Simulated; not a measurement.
Reactions of C₂H₆OSSi (`CC(=S)[SiH2]O`).

Gas-phase electronic energies from the program, PBE0-D4/def2-TZVP geometries. CCSD(T)/CBS adds triple-zeta CCSD(T) − MP2 to the extrapolated MP2 energy (def2 sets, frozen cores). This one scheme is used for every species. For Ge, Se outer-core shells are correlated without core-valence functions, which leaves a few kJ/mol of doubt a bond. Scalar relativity is left out up to krypton. One conformer a species, not always the lowest.

```tsv
reaction	CCSD/CBS(def2) (kJ/mol)	CCSD(T)/CBS(def2) (kJ/mol)
`CC(=S)[SiH2]O` + H₂ → `O[SiH3]` + `CC=S`	-14	-6
`CC(=S)[SiH2]O` + `OC=S` → `O[SiH2]OC=S` + `CC=S`	-98	-93
`CC(=S)[SiH2]O` + `[SiH3][Se][GeH3]` → `O[SiH2][Se][SiH3]` + `C[C](=S)[GeH3]`	10	10
`CC(=S)[SiH2]O` + `O[Si](O)(O)S` → `O[SiH2]S[Si](O)(O)O` + `CC=S`	-70	-71
`CC(=S)[SiH2]O` + `C[SiH](O)O[SiH3]` → `C[SiH](O)O[SiH2]O` + `CC([SiH3])=S`	-10	-11
```

Largest T1 diagnostic: 0.018, for `OC=S`.

Wall-clock times of runs on species here: PBE0-D4/def2-TZVP vibrational analysis (9 runs), 0.15 s to 3.8 min each. They ran on 2 to 4 threads of various Arm Neoverse and Intel Xeon processors (where recorded). Some shared hosts; development build.
